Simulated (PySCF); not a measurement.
Several orderings of computed values.

Species are written as SMILES; each is one conformer at its optimised geometry, gas phase (atoms past krypton carry core potentials, spin–orbit coupling is left out); the electronic structure was computed with PySCF and density fitting.

Dipoles, sizes and rotational constants follow the conformer. The torsions of the flexible species, by atom-mapped SMILES:
- `[CH2:1]=[CH:2]/[CH:3]=[CH:4]\[B:5]([F:6])[F:7]`: C1–C2–C3–C4 180°, C3–C4–B5–F6 0°
- `[CH3:1][CH2:2][O:3][GaH:4][CH2:5][SiH3:6]`: C1–C2–O3–Ga4 -3°, C2–O3–Ga4–C5 -179°, O3–Ga4–C5–Si6 22°
- `[NH2:1][GeH:2]([NH2:3])[F:4]`: H–N1–Ge2–N3 51°, H–N1–Ge2–N3 -178°, H–N3–Ge2–N1 61°, H–N3–Ge2–N1 -168°
- `[CH3:1][GeH2:2][S:3][GeH2:4][PH2:5]`: C1–Ge2–S3–Ge4 -70°, Ge2–S3–Ge4–P5 -172°, H–P5–Ge4–S3 45°, H–P5–Ge4–S3 -49°
- `[CH2:1]=[CH:2][c:3]1[cH:4][cH:5][cH:6][c:7]([NH:8][CH3:9])[cH:10]1`: C1–C2–C3–C4 0°, C6–C7–N8–C9 -173°

The conformers of `c1ccc2c(c1)CCCN2` aren't listed.

(1) Rank by HOMO–LUMO gap, lowest first (CAM-B3LYP/def2-SVPD at PBE0-D3(BJ)/def2-SVP geometries).
A. `[O]=[Mo]([F])([F])([F])[F]`
B. `[CH2]=[Nb]([Br])([Br])[Br]`
C. `C([O][GaH][CH2][SiH3])C`
D. `[GeH2]([CH3])[S][GeH2][PH2]`
E. `FC1=CN=C(F)C=C1`
F. `C=C/C=C\B(F)F`
G. `[NH2][GeH]([NH2])[F]`
H. `[H][Bi]([H])[O]CC`

(2) Rank by electronic spatial extent ⟨r²⟩ about the centre of nuclear charge, highest first (CAM-B3LYP/def2-SVPD at PBE0-D3(BJ)/def2-SVP geometries).
A. `C=CC1=CC(NC)=CC=C1`
B. `FC1=CC=CN=C1F`
C. `[CH3][GeH2][S][GeH2][PH2]`
D. `CC[O][GaH][CH2][SiH3]`

(3) Rank by static isotropic polarisability, lowest first (CAM-B3LYP/def2-SVPD at PBE0-D3(BJ)/def2-SVP geometries).
A. `c1(F)ncccc1F`
B. `CC[O][GaH][CH2][SiH3]`
C. `ClC1CC1`
D. `c1c2c(CCCN2)ccc1`
E. `CC[O][BiH2]`
F. `[CH3][GeH2][S][GeH2][PH2]`

(4) By how much do the two ends of that ranking differ?

(5) Rank by dipole moment, highest first (CAM-B3LYP/def2-SVPD at PBE0-D3(BJ)/def2-SVP geometries).
A. `C=CC1=CC(NC)=CC=C1`
B. `[O]=[Mo]([F])([F])([F])[F]`
C. `[CH2]=[Nb]([Br])([Br])[Br]`
D. `CC[O][GaH][CH2][SiH3]`
E. `FB(F)/C=C\C=C`
F. `c1cnc(F)c(c1)F`

(6) By how much do the two ends of that ranking differ?

(7) Rank by HOMO energy, highest first (CAM-B3LYP/def2-SVPD at PBE0-D3(BJ)/def2-SVP geometries).
A. `CC[O][GaH][CH2][SiH3]`
B. `C/C=C/Cl`
C. `C=C/C=C\B(F)F`
D. `C=Cc1cccc(NC)c1`

(8) By how much do the two ends of that ranking differ?

(9) Rank by smallest rotational constant, lowest first (PBE0-D3(BJ)/def2-SVP).
A. `C=CC1=CC(NC)=CC=C1`
B. `ClC1CC1`
C. `[NH2][GeH]([NH2])[F]`
D. `C=C/C=C\B(F)F`
E. `[CH3][GeH2][S][GeH2][PH2]`

Results:

(1) B (6.12 eV), F (7.62 eV), H (8.24 eV), E (8.50 eV), D (8.68 eV), C (9.04 eV), A (9.51 eV), G (10.20 eV).

(2) C (2110 bohr²), A (1737 bohr²), D (1455 bohr²), B (786 bohr²).

(3) C (48.7 au), A (62.9 au), E (80.2 au), B (97.5 au), D (110.7 au), F (127.9 au).

(4) By 79.2 au, between `[CH3][GeH2][S][GeH2][PH2]` and `ClC1CC1`.

(5) F (3.56 D), E (2.54 D), A (2.09 D), D (1.81 D), C (1.41 D), B (0.13 D).

(6) By 3.43 D, between `Fc1cccnc1F` and `[O]=[Mo]([F])([F])([F])[F]`.

(7) D (-6.82 eV), B (-8.48 eV), C (-8.60 eV), A (-9.09 eV).

(8) By 2.27 eV, between `C=Cc1cccc(NC)c1` and `CC[O][GaH][CH2][SiH3]`.

(9) E (0.485 GHz), A (0.656 GHz), D (1.127 GHz), C (3.360 GHz), B (3.609 GHz).

Wall time of the runs: PBE0-D3(BJ)/def2-SVP geometry optimisation (5 runs, 9 to 21 atoms), 7.5 s to 2.8 min each; TDDFT CAM-B3LYP/def2-SVPD (13 runs, 6 to 21 atoms), 16 s to 5.6 min each. They ran on one thread of Arm Neoverse V1 or Intel Xeon at 2.5 GHz (where recorded). Each time covers all that its run computed. Some hosts were shared with other jobs, which can slow a run.
